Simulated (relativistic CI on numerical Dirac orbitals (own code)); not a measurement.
Calculated at this level of theory: Dirac-Coulomb-Breit CI, orbitals from a KLI potential per configuration, model QED (radiative potential, 1s self-energy scaled to tabulated hydrogen-like ionisation energies), unscaled Slater integrals (own radial code, finite nucleus).

The strongest absorption lines from the ground level of an ion, among the configurations computed and to levels below about 826 eV (vacuum wavelength in nm, gf): 2.1705 (0.051), 2.2193 (0.75), 2.2490 (0.041), 2.3067 (0.00018), 3.0821 (0.00078), 6.3300 (2), 15.943 (0.26).

Problem. Which ion is it?
A. Md³⁹⁺
B. Cf³⁶⁺
C. Cf³⁴⁺
D. Cf³⁸⁺

Solution. B. Cf³⁶⁺ has 62 electrons and the ground level 4f14 5s2 1S_0; the strongest line goes to 4f14 5s 5p 1P°_1. The pattern of lines fixes the number of electrons, and along that sequence the line energies rise steadily with the charge (about as its square where n changes within one kind of shell, about linearly where n is kept but much faster in heavy ions where fine structure, which grows about as Z⁴, sets the gap, and irregularly where shells cross), which fixes Z. Configurations outside the model, such as inner-shell arrays, can give stronger lines. At this charge energies of transitions that change n are usually good to better than 1 %, and those within a shell (Δn = 0) to a few per cent.

LS names give the leading component of a level, which can be under half, so a name can repeat, a term be missing and a line seem to break the LS rules.

The run behind this needed 2.5 s of wall time on one thread of Arm Neoverse V2. The host was shared with other jobs, which can slow a run.
